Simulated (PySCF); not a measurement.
## C₆ coefficients of unlike pairs at PBE0

Calculated with PySCF 2.14 from the dipole response of each species, C₆(A,B) = (3/π) ∫ α_A(iu) α_B(iu) du, in atomic units, from isotropic polarisabilities. For ions this is the dispersion term alone; charge-induced terms of lower order in 1/R come first.

```csv
species,configuration,basis,relativity,α (bohr³),C₆ (like pair)
O,[He] 2s2 2p4 (3P),aug-cc-pVDZ (4s3p2d),none,4.557,13.37
At²⁺,[Xe] 4f14 5d10 6s2 6p3 (4S),def2-QZVPPD with the def2 core potential (60 electrons) (8s7p5d4f1g),core potential,15.81,130.8
Sc⁺,[Ar] 3d1 4s1 (3D),def2-TZVPPD (6s6p4d2f1g),none,65.28,455.7
Cs⁺,[Xe] (1S),def2-TZVPPD with the def2 core potential (46 electrons) (5s4p3d1f),core potential,15.28,126.6
```

(1) Estimate C₆ for Cs⁺ with Sc⁺.

No spin-orbit coupling is included, so At²⁺, close to jj coupling, stand for model states.

The other pairs:

```
     pair     C₆
Sc⁺, At²⁺  195.7
   Sc⁺, O  59.11
  At²⁺, O  41.60
Cs⁺, At²⁺  128.2
   Cs⁺, O  40.80
```

## Answers

(1) The integral gives 191.7. The combination rule 2 C_A C_B / (C_A α_B/α_A + C_B α_A/α_B) gives 178.2 and the geometric mean 240.2.
